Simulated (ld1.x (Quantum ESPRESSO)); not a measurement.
**PBEsol TM dataset for Fr (Z = 87), scalar-relativistic all-electron reference.**

```json
{
  "Element": "francium (Fr)",
  "Generator": "ld1.x (Quantum ESPRESSO) 7.5",
  "Type": "norm-conserving Troullier–Martins (Kleinman–Bylander form)",
  "Functional": "PBEsol",
  "Relativity": "scalar-relativistic",
  "Frozen core": "[Xe] 4f14 5d10",
  "Valence charge": "9",
  "Reference configuration": "6s2 6p6 7s1 7p0",
  "Partial waves": "6s (bound): rc 2.30 bohr; 6p (bound): rc 2.05 bohr; 6d channel at 0.3 Ry: rc 2.25 bohr",
  "Local potential": "all-electron potential smoothed inside 1.60 bohr (lloc = -1)",
  "Core correction": "Bessel-smoothed model core inside 1.35 bohr"
}
```

Occupied shells without a wave of their own: 7s. They enter only through the test configuration that unscreens the potential, and ld1.x also counts them in the model core charge.

Task: Does the generator finish with these settings?

Result: No. ld1.x (Quantum ESPRESSO) 7.5 stopped with "run_pseudo: Errors in PS-KS equation": the pseudo-atom solver did not find the valence states with the expected number of nodes, which is the usual sign of a ghost state. Before that it printed "Warning: n=2, l=0 expected 1 nodes, found 2".

Cost: the calculation behind this lasted 0.39 s of wall time on one thread (processor not recorded).
